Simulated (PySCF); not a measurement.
Match the calculated data to a structure.

All candidates are C6H6BrN.

| technique | computed result |
| --- | --- |
| Dipole | 1.85 D [B97-2/pcSseg-2] |
| Rotational structure | rotational constants A, B, C: 2.884, 0.996, 0.741 GHz [PBE0-D3(BJ)/def2-TZVP] |
| NMR, other nuclei | isotropic shieldings of nuclei other than C and H, by class: 186 (1 N), 2182 (1 Br) ppm [GIAO B97-2/pcSseg-2] |
| 1H NMR | chemical shifts (computed TMS as zero) by class: 7.56 (1 H), 7.28 (1 H), 6.83 (1 H), 6.82 (1 H), 4.04 (2 H) ppm [GIAO B97-2/pcSseg-2] |
| 13C NMR | chemical shifts (computed TMS as zero) by class: 152.6 (1 C), 140.3 (1 C), 135.0 (1 C), 127.2 (1 C), 123.6 (1 C), 119.6 (1 C) ppm [GIAO B97-2/pcSseg-2] |

The electronic properties come from PySCF, for the isolated species, density fitting. Levels stand in brackets. Isolated species at its PBE0-D3(BJ)/def2-TZVP geometry, gas phase. Relativistic effects, spin–orbit coupling among them, are left out although an element past zinc is present. NMR classes are plain means over equivalent atoms (diastereotopic ones count apart unless rotation or inversion swaps them), as if these changed places fast.

Question: Which candidate is it?
A. `Nc1ccccc1Br`
B. `Nc1cccc(Br)c1`
C. `Nc1ccc(Br)cc1`

Answer: A. It is `Nc1ccccc1Br`. Numbering: `[NH2:1][c:2]1[cH:3][cH:4][cH:5][cH:6][c:7]1[Br:8]`. Its formula, C6H6BrN, gives 4 degrees of unsaturation: 1 ring and 3 π bonds in the structure found (Kekulé form). 6 carbons fall into 6 classes; from least to most shielded: aromatic carbon bearing nitrogen [C2] (152.6 ppm), aromatic CH carbon [C6] (140.3 ppm), aromatic CH carbon [C4] (135.0 ppm), aromatic C–Br carbon [C7] (127.2 ppm), aromatic CH carbon [C5] (123.6 ppm), aromatic CH carbon [C3] (119.6 ppm). Hydrogen classes from least to most shielded: 1 H on an aromatic CH carbon, C6 (7.56 ppm), 1 H on an aromatic CH carbon, C4 (7.28 ppm), 1 H on an aromatic CH carbon, C5 (6.83 ppm), 1 H on an aromatic CH carbon, C3 (6.82 ppm), 2 H on an aniline-type nitrogen, N1 (4.04 ppm, a mean of values up to 0.8 ppm apart in this geometry). The other shieldings belong to: 186 ppm, aniline-type nitrogen [N1]; 2182 ppm, aryl bromine [Br8]. By its constants the optimised geometry is an asymmetric top. NMR values of atoms bound to Br lack the spin–orbit term that these neighbours bring.

The others, at the same levels:
- `Nc1ccc(Br)cc1` fails: it has 4 carbon classes against 6; its computed 13C shifts are 153.1 (1 C), 140.0 (2 C), 131.4 (1 C), 119.9 (2 C) ppm, 1H shifts are 7.40 (2 H), 6.66 (2 H), 3.36 (2 H) ppm and rotational constant A is 5.669 GHz (against 2.884 GHz).
- `Nc1cccc(Br)c1` fails: its computed 13C shifts are 155.4 (1 C), 147.6 (1 C), 137.1 (1 C), 126.9 (1 C), 122.3 (1 C), 116.8 (1 C) ppm, 1H shifts are 7.24 (1 H), 6.96 (1 H), 6.87 (1 H), 6.56 (1 H), 3.39 (2 H) ppm and rotational constant A is 3.336 GHz (against 2.884 GHz).

Each candidate is one conformer, not necessarily the lowest. Dipoles, sizes and rotational constants follow the conformer. The torsions of the flexible species, by atom-mapped SMILES:
- `[NH2:1][c:2]1[cH:3][cH:4][cH:5][cH:6][c:7]1[Br:8]`: H–N1–C2–C3 162°, H–N1–C2–C3 23°
- `[NH2:1][c:2]1[cH:3][cH:4][c:5]([Br:6])[cH:7][cH:8]1`: H–N1–C2–C3 -24°, H–N1–C2–C3 -159°
- `[NH2:1][c:2]1[cH:3][cH:4][cH:5][c:6]([Br:7])[cH:8]1`: H–N1–C2–C3 -24°, H–N1–C2–C3 -159°

Wall-clock times with 14 atoms in the input: B97-2/pcSseg-2 NMR shielding (3 runs), 1.8 to 4.1 min each; PBE0-D3(BJ)/def2-TZVP geometry optimisation (3 runs), 9.3 to 22 min each. They ran on 2 threads of AMD EPYC or Intel Xeon at 2.5 GHz. This isn't a like-for-like benchmark. The hosts were shared, so the times are rough.
